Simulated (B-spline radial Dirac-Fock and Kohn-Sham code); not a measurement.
# 6p3/2 photoionisation of Cf near threshold

System: atomic californium in the configuration [Rn] 5f10 7s2. The computed 6p3/2 threshold is 25.27 eV; without correlation, outer thresholds are uncertain by 1 to 2 eV. With an open shell the threshold is an average over the terms of the final ion.

Method: a relativistic central-field model (Hartree-Slater potential of the initial state, Latter tail, multipole expansion of the photon field, Dirac-Fock thresholds). Computed with a B-spline atomic structure program. Interchannel coupling and autoionising resonances are not included, so magnitudes near threshold are approximate.

```
kinetic energy (eV)  σ (Mb)      β
                1.5    25.6   1.15
                1.9    23.6   1.22
                2.3    21.4   1.30
                2.9    19.2   1.38
                3.7    16.9   1.47
                4.6    14.6   1.56
                5.7    12.4   1.66
                7.2    10.3   1.74
                9.0    8.35   1.83
               11.2    6.60   1.90
               14.0    5.06   1.95
               17.5    3.75   1.98
               21.9    2.70   1.97
               27.4    1.86   1.91
               34.2    1.24   1.77
               42.8   0.809   1.54
               53.5   0.527   1.23
               66.9   0.346   0.85
               83.7   0.235   0.42
              104.7   0.165   0.03
              130.9   0.120  -0.23
              163.6  0.0898  -0.33
              204.6  0.0687  -0.29
              255.8  0.0531  -0.16
              319.9  0.0414   0.02
              400.0  0.0322   0.23
```

The cross section shows no minimum in this range. It is largest at the lowest energy, 25.6 Mb. β ranges from -0.33 (at 163.6 eV) to 1.98.
